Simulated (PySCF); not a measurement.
Spectra and structures to be paired. Level of theory: PySCF 2.14.0, density-fitted response routines, TDDFT wB97X-D/def2-SVPD, vertical, gas phase, core orbitals frozen in the response. Geometries: PBE0-D3(BJ)/def2-SVP; one conformer of each isolated species. Triplets are in the Tamm–Dancoff approximation.

A. `Nc1ccc(F)cc1`
B. `N#C[C@H]1CC[C@H](C#N)CC1`
C. `Fc1cccnc1`
D. `C#C[C@H](C#N)CF`
E. `C(/C(F)=C/C#C)=N/[H]`

Lowest singlet levels (six at most, fewer where fewer were computed) with oscillator strengths:

1. 190 nm (f 0.000); 182 nm (f 0.001); 181 nm (f 0.003); 162 nm (f 0.000); 156 nm (f 0.028); 155 nm (f 0.001)
2. 161 nm (f 0.000); 161 nm (f 0.000); 154 nm (f 0.008); 154 nm (f 0.003); 154 nm (f 0.000); 154 nm (f 0.000); T1 6.41 eV
3. 279 nm (f 0.003); 263 nm (f 0.432); 244 nm (f 0.001); 204 nm (f 0.000); 187 nm (f 0.045); 174 nm (f 0.002)
4. 247 nm (f 0.004); 227 nm (f 0.061); 221 nm (f 0.000); 193 nm (f 0.026); 167 nm (f 0.497); 163 nm (f 0.468); T1 4.33 eV
5. 264 nm (f 0.051); 218 nm (f 0.124); 208 nm (f 0.010); 182 nm (f 0.008); 182 nm (f 0.265); 180 nm (f 0.325); T1 3.75 eV

Question: Which spectrum belongs to which structure?

Answer: 1 = D, 2 = B, 3 = E, 4 = C, 5 = A.
- A: S1 at 4.70 eV, HOMO→LUMO (91%); Löwdin shares by element: HOMO carbon 40% or more, nitrogen 24% (atoms not listed hold the other 35%); LUMO carbon 73% or more (atoms not listed hold the other 27%); HOMO -7.72 and LUMO 1.28 eV; point group Cs.
- B: S1 at 7.69 eV, HOMO-3→LUMO+5 (20%), HOMO→LUMO+1 (20%), HOMO-1→LUMO+2 (14%); Löwdin shares by element: HOMO nitrogen 26%, carbon 17% or more (atoms not listed hold the other 57%); LUMO carbon 17% or more, hydrogen 15% or more (atoms not listed hold the other 69%); HOMO -11.13 and LUMO 1.81 eV; point group C2h, 4 of its 6 listed states under f = 0.0005.
- C: S1 at 5.01 eV, HOMO-1→LUMO (98%); Löwdin shares by element: HOMO carbon 73% or more (atoms not listed hold the other 27%); LUMO carbon 53% or more, nitrogen 22% (atoms not listed hold the other 24%); HOMO -9.45 and LUMO 0.58 eV; point group Cs, 1 of its 6 listed states under f = 0.0005.
- D: S1 at 6.54 eV, HOMO→LUMO (40%), HOMO→LUMO+1 (18%), HOMO-1→LUMO (9%); Löwdin shares by element: HOMO carbon 85% or more (atoms not listed hold the other 15%); LUMO carbon 50% or more, nitrogen 15% (atoms not listed hold the other 34%); HOMO -10.51 and LUMO 1.62 eV.
- E: S1 at 4.45 eV, HOMO-1→LUMO (81%), HOMO-2→LUMO (12%); Löwdin shares by element: HOMO carbon 76% or more (atoms not listed hold the other 24%); LUMO carbon 50% or more, nitrogen 20% (atoms not listed hold the other 29%); HOMO -9.06 and LUMO -0.72 eV.

Run times: 5 timed runs behind this (TDDFT wB97X-D/def2-SVPD; inputs of 11 to 20 atoms) needed 22 s to 5.9 min of wall time each (median 65 s), on one thread of Arm Neoverse V2 (where recorded). Some hosts were shared with other jobs, which can slow a run.
